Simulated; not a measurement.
Values are calculated unless marked as measured or tabulated.
Kinetic energies: the exact non-interacting value of the Kohn-Sham orbitals and orbital-free approximations, in hartree. Species: N [He] 2s2 2p3; Rb [Kr] 5s1; Mc [Rn] 5f14 6d10 7s2 7p3; No2+ [Rn] 5f14; Ra+ [Rn] 7s1. Level of theory: non-relativistic Kohn-Sham, PBE, spin-polarised, spherical densities, point nucleus (a radial shooting solver on a logarithmic mesh with Libxc functionals). Every spin shell is full or empty, so the densities are truly spherical. Functionals are evaluated on that one density, not self-consistently.

functional,N,Rb,Mc,No2+,Ra+
exact,54.3823,2938.12,43582.6,32788.0,23093.1
Thomas-Fermi,49.393,2767.4,41795,31393,22063
von Weizsacker,44.043,1349.3,13650,10692,7916.4
TF + vW/9,54.286,2917.3,43311,32581,22943
TF + vW/5,58.201,3037.2,44525,33531,23646
LC94,54.443,2939.6,43599,32801,23102
revAPBEK,54.835,2948.0,43652,32846,23137
Perdew 92,54.296,2917.6,43314,32583,22944
Pearson,52.649,2907.6,43261,32539,22910
LKT,78.815,3571.4,49636,37553,26641
PG1,75.041,3438.2,48285,36494,25856
DePristo-Kress,53.980,2936.2,43493,32724,23050
Ernzerhof,55.070,2927.1,43386,32641,22988

Cost: 5 timed runs behind this needed 0.11 to 0.41 s of wall time each (median 0.35 s), on one thread (processor not recorded).
